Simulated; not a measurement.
All-electron atom: Fm19+ in [Hg] 5f1.

Calculated with a radial shooting solver on a logarithmic mesh with Libxc functionals: Dirac Kohn-Sham, exchange-only PBE, spin-unpolarised, spherical densities, finite nucleus; open shells fill j = l - 1/2 first; Fermi nuclear charge, rms radius 5.89 fm (estimated from 0.836 A^(1/3) + 0.57 fm).

Energy parts (eV):
| part | energy |
|---|---|
| total | -945920.33 |
| kinetic | 1218560.20 |
| electron-nucleus | -2463314.25 |
| Hartree | 313481.62 |
| exchange | -14647.90 |

Orbitals (lengths in bohr, moments of r in powers of bohr; r(max) is where P^2 peaks; r(90%) holds 90 % of the orbital's charge):
orbital,occ.,eigenvalue (eV),r(max),r(90%),<r>,<r^4>,small-component weight
1s1/2,2,-142558.4,0.006922,0.0225,0.01201,1.242e-07,1.55e-01
2s1/2,2,-27847.45,0.04254,0.0789,0.04948,0.00001609,3.72e-02
2p1/2,2,-26987.23,0.02952,0.0677,0.03950,8.906e-06,3.75e-02
2p3/2,4,-21141.43,0.03955,0.0828,0.05089,0.00001968,3.05e-02
3s1/2,2,-7524.191,0.1207,0.192,0.1294,0.0005708,1.29e-02
3p1/2,2,-7121.270,0.1110,0.184,0.1208,0.0004746,1.29e-02
3p3/2,4,-5744.730,0.1307,0.212,0.1412,0.0008426,1.09e-02
3d3/2,4,-5109.554,0.09983,0.188,0.1211,0.0005213,1.07e-02
3d5/2,6,-4845.089,0.1049,0.196,0.1269,0.0006104,1.03e-02
4s1/2,2,-2308.556,0.2674,0.399,0.2788,0.01105,4.86e-03
4p1/2,2,-2120.396,0.2624,0.400,0.2755,0.01097,4.77e-03
4p3/2,4,-1745.055,0.2995,0.453,0.3140,0.01819,3.97e-03
4d3/2,4,-1447.678,0.2859,0.454,0.3074,0.01809,3.76e-03
4d5/2,6,-1380.864,0.2961,0.469,0.3184,0.02064,3.58e-03
4f5/2,6,-989.9018,0.2466,0.461,0.3003,0.01884,3.24e-03
4f7/2,8,-971.2249,0.2510,0.468,0.3055,0.02004,3.17e-03
5s1/2,2,-835.7304,0.5405,0.784,0.5585,0.1674,1.75e-03
5p1/2,2,-756.5148,0.5502,0.809,0.5722,0.1882,1.66e-03
5p3/2,4,-653.4988,0.6199,0.906,0.6432,0.2971,1.39e-03
5d3/2,4,-534.2083,0.6484,0.977,0.6834,0.3941,1.21e-03
5d5/2,6,-517.5429,0.6684,1.00,0.7037,0.4413,1.15e-03
6s1/2,2,-399.1388,1.025,1.43,1.035,1.879,6.86e-04
5f5/2,1,-375.9970,0.7292,1.16,0.7926,0.7601,8.80e-04
5f7/2,0,-372.2816,0.7387,1.17,0.8021,0.7947,8.63e-04

The highest occupied level is 5f5/2 at -376.00 eV. For comparison, the ionisation energy in NIST's Atomic Spectra Database is 402 eV (theoretical). In exact Kohn-Sham theory the highest level is minus the ionisation energy, but local and semilocal functionals leave it too shallow, through self-interaction and a potential that decays too fast; potentials with the right tail come closer. Summed over all electrons, <r^2> = 15.61 bohr^2, which gives a Langevin (diamagnetic) susceptibility term of -12.4 x 10^-6 cm^3/mol.

Beside tabulated values, note that spin-unpolarised runs miss the spin-polarisation part of the exchange energy of open shells.

Timing: the calculation behind this took 0.19 s (wall time) on one thread (processor not recorded).
